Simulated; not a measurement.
**Relative stability**

Two relaxed structures of CH₃BOSi, closed shell (PBE0-D4/def2-TZVP; forces vanish, vibrations not checked).

A:

```csv
atom,x (Å),y (Å),z (Å)
B1,-0.3594,0.9199,-0.0896
Si2,-1.2589,-0.9483,-0.5715
C3,0.2852,-0.3703,0.0932
O4,1.4843,-0.7326,0.5591
H5,-1.5288,0.7338,-0.5765
H6,-0.1929,2.0881,0.0497
H7,1.5705,-1.6905,0.5356
```

B:

```xyz
7
angstrom
B -0.8165 0.4474 -0.3011
Si -1.1446 -1.3743 -0.5748
C 0.2500 -0.5470 0.0630
O 1.4766 -0.4560 0.5756
H -1.0974 1.5989 -0.3295
H -1.5544 -2.7821 -0.8506
H 1.8550 -1.3367 0.6648
```

Basis: def2-TZVPP; cores frozen in the correlated methods. B3LYP uses VWN-RPA correlation.

Task: Which structure is lower at CCSD(T), and by how much? (Judge from chemistry; the value comes from the calculation.)

Result: The calculation gives: A, by 16.77 kcal/mol (electronic energy, against the other). By their contacts, A is CH₃BOSi ([OH][C]1[BH]2[H][Si]21) and B is CH₃BOSi ([OH][C]1[BH][SiH]1).

All methods give the same order:

```csv
method,E(B) − E(A) (kcal/mol)
PBE-D4,16.46
r2SCAN-D4,15.12
PBE0-D4,16.84
B3LYP-D4,17.49
wB97M-V,19.72
HF,16.81
MP2,15.91
CCSD,17.24
CCSD(T),16.77
```

The T1 diagnostic stays at or below 0.016.

Labels in which every atom is bracketed show which atoms are joined, not bond orders.

For scale, one of the runs: CCSD(T)/def2-TZVPP, 177 basis functions, launched by `dft run in.yaml --threads 2 --pin off --events-out ev --progress --plain --max-ram 4352MiB`. Time: 33 s of wall clock on 2 CPU threads of an Arm Neoverse V2; the host was shared. Peak host memory: 1.6 GiB.
